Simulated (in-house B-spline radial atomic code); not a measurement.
LDA VWN5 excitations of Og6+

Method: LDA VWN5. Computed with a B-spline radial code for spherical atoms: linear response of the closed shell [Rn] 5f14 6d10 7s2 with the functional's adiabatic kernel; scalar-relativistic (spin-free one-electron X2C), finite nucleus, no spin-orbit coupling, no double excitations, S, P, D and F terms only; shells from n = 5 respond. Only terms of natural parity with L up to 3 were computed.

The configuration is carried over from the isoelectronic series.

Spin-orbit coupling is strong here, so these LS terms don't match observed levels.

Command:
```bash
python run_td.py task.json out
```
Settings (radii: box in bohr, nucleus in fm):
```
Z                        118
electrons                112
configuration            [Rn] 5f14 6d10 7s2
hamiltonian              x2c
method                   lda,vwn
box_radius               14.35
rms_radius               6.13519
intervals                69
```

Run time, properties included: 2.8 s on 1 thread of Intel(R) Xeon(R) Platinum 8488C (Sapphire Rapids), on a shared host.

The lowest states, in the order of their Tamm-Dancoff energies; the method's threshold (minus the highest occupied level) is 87.91 eV. Labels give the largest channel, * marks a mixed state, and oscillator strengths are full-response dipole values. Semilocal kernels can invert the small singlet-triplet splittings of Rydberg terms. Energies in eV:

```json
{"state": "7s → 7p 3P", "full response": "25.129", "Tamm-Dancoff": "25.158", "oscillator strength": "-"}
{"state": "7s → 7p 1P", "full response": "27.542", "Tamm-Dancoff": "27.826", "oscillator strength": "1.44"}
{"state": "6d → 7p 3P", "full response": "36.47", "Tamm-Dancoff": "36.49", "oscillator strength": "-"}
{"state": "6d → 7p 3F", "full response": "36.62", "Tamm-Dancoff": "36.64", "oscillator strength": "-"}
{"state": "6d → 7p 1F", "full response": "37.23", "Tamm-Dancoff": "37.24", "oscillator strength": "-"}
{"state": "6d → 7p 1P", "full response": "38.56", "Tamm-Dancoff": "38.74", "oscillator strength": "1.63"}
{"state": "7s → 6f 3F", "full response": "42.51", "Tamm-Dancoff": "42.53", "oscillator strength": "-"}
{"state": "7s → 6f 1F", "full response": "?", "Tamm-Dancoff": "?", "oscillator strength": "-"}
{"state": "7s → 8s 3S", "full response": "46.45", "Tamm-Dancoff": "46.45", "oscillator strength": "-"}
{"state": "7s → 7d 3D", "full response": "46.70", "Tamm-Dancoff": "46.71", "oscillator strength": "-"}
{"state": "7s → 7d 1D", "full response": "46.98", "Tamm-Dancoff": "46.99", "oscillator strength": "-"}
{"state": "7s → 8s 1S", "full response": "?", "Tamm-Dancoff": "?", "oscillator strength": "-"}
{"state": "6d → 6f 3P", "full response": "53.14", "Tamm-Dancoff": "53.18", "oscillator strength": "-"}
{"state": "6d → 6f 3F", "full response": "53.83", "Tamm-Dancoff": "53.85", "oscillator strength": "-"}
{"state": "6d → 6f 1F", "full response": "55.19", "Tamm-Dancoff": "55.24", "oscillator strength": "-"}
{"state": "7s → 8p 1P", "full response": "55.74", "Tamm-Dancoff": "55.74", "oscillator strength": "0.338"}
```

(1) Where does 7s → 8s 1S lie?

(2) Where does 7s → 6f 1F lie?

(3) How large is the singlet-triplet splitting of 7s → 7p (P terms) in Tamm-Dancoff?

(4) What polarisabilities and dispersion coefficient does the method give?

Answers

(1) At 47.00 eV in full response, 47.03 eV in Tamm-Dancoff.

(2) At 43.65 eV in full response, 43.68 eV in Tamm-Dancoff.

(3) 2.67 eV, from the unrounded values.

(4) Dipole 4.755 bohr³, quadrupole 8.038 bohr⁵, C6 31.62 hartree·bohr⁶ for two such species.
